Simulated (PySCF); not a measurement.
Species: fac-Mo(ttcn)(CO)3, C9H12MoO3S3 (singlet state).
Cartesian coordinates in Å at the PBE0-D3(BJ)/def2-SVP level; atoms count from 1:
```
atom  x, y, z in Å
Mo1   -0.9988   -1.0068   -0.9921
S2    -0.8737    1.4845   -0.8696
C3     0.8475    1.8158   -1.3917
C4     1.9002    0.9312   -0.7577
S5     1.4899   -0.8640   -0.8575
C6     1.8216   -1.3739    0.8669
C7     0.9261   -0.7484    1.9154
S8    -0.8669   -0.8619    1.4973
C9    -1.3922    0.8601    1.8170
C10   -0.7657    1.9082    0.9221
H11    0.8086    1.6664   -2.4814
H12    1.0767    2.8778   -1.2085
H13    2.0528    1.1913    0.3002
H14    2.8628    1.0780   -1.2695
H15    1.6885   -2.4659    0.8328
H16    2.8804   -1.1757    1.0984
H17    1.1762    0.3113    2.0717
H18    1.0712   -1.2615    2.8779
H19   -2.4825    0.8169    1.6731
H20   -1.2063    1.0980    2.8766
H21    0.2932    2.0648    1.1749
H22   -1.2795    2.8707    1.0643
C23   -1.0353   -1.0165   -2.9538
O24   -1.0529   -1.0209   -4.1112
C25   -2.9604   -1.0457   -0.9944
O26   -4.1180   -1.0617   -0.9942
C27   -0.9975   -2.9687   -1.0201
O28   -0.9957   -4.1264   -1.0321
```

Computed with PBE0-D3(BJ)/def2-SVP geometry optimisation, gas phase, def2 core potentials past Kr (PySCF).

Q: Which atoms are bound to Mo1, and at what distances?

A: 6 atoms: C25 1.962 Å, C23 1.962 Å, C27 1.962 Å, S5 2.496 Å, S8 2.497 Å, S2 2.497 Å. The nearest atom not counted as bound is O24, at 3.12 Å (others tie with it).

Q: List the angles at Mo1.

A: 
```tsv
angle	degrees	distance of the outer atoms (Å)
S2–Mo1–C27	176.5	4.46
S8–Mo1–C23	176.4	4.46
S5–Mo1–C25	176.3	4.46
S5–Mo1–C23	94.2	3.29
S8–Mo1–C27	94.1	3.29
S2–Mo1–C25	94.0	3.28
S5–Mo1–C27	93.3	3.26
S8–Mo1–C25	93.2	3.26
S2–Mo1–C23	93.1	3.26
C25–Mo1–C27	88.9	2.75
C23–Mo1–C27	88.9	2.75
C23–Mo1–C25	88.9	2.75
S2–Mo1–S8	83.7	3.33
S2–Mo1–S5	83.7	3.33
S5–Mo1–S8	83.7	3.33
```

Q: What is the shape at Mo1?

A: Octahedral: the three widest angles are 176.5°, 176.4° and 176.3°, the others run from 83.7° to 94.2°.

Q: What are the other bond lengths?

A: S2–C3, S5–C6, S8–C9 1.829 Å; S2–C10, C4–S5, C7–S8 1.844 Å; C3–C4, C6–C7, C9–C10 1.514 Å; C23–O24, C25–O26, C27–O28 1.158 Å. (A selection.)

Q: Give some angles away from the centre.

A: Mo1–S2–C3 102.3°, Mo1–S2–C10 106.2°, C3–S2–C10 100.4°, S2–C3–C4 115.4°, C3–C4–S5 113.0°, Mo1–C23–O24 179.8°.

Q: What are the rotational constants (commonest isotopes, rigid rotor)?

A: A = 434.9, B = 336.5, C = 336.4 MHz: a prolate symmetric top.

Point group: C3 (every atom within 0.08 Å of its image). Charge 0, singlet. PBE0-D3(BJ)/def2-SVP frequencies: not computed here.

The PBE0-D3(BJ)/def2-SVP geometry optimisation behind this (28 atoms in its input) took 3.6 min (wall time) on 2 threads of AMD EPYC 9R45, with a peak memory of 3.2 GiB. The host was shared, so the time is rough.
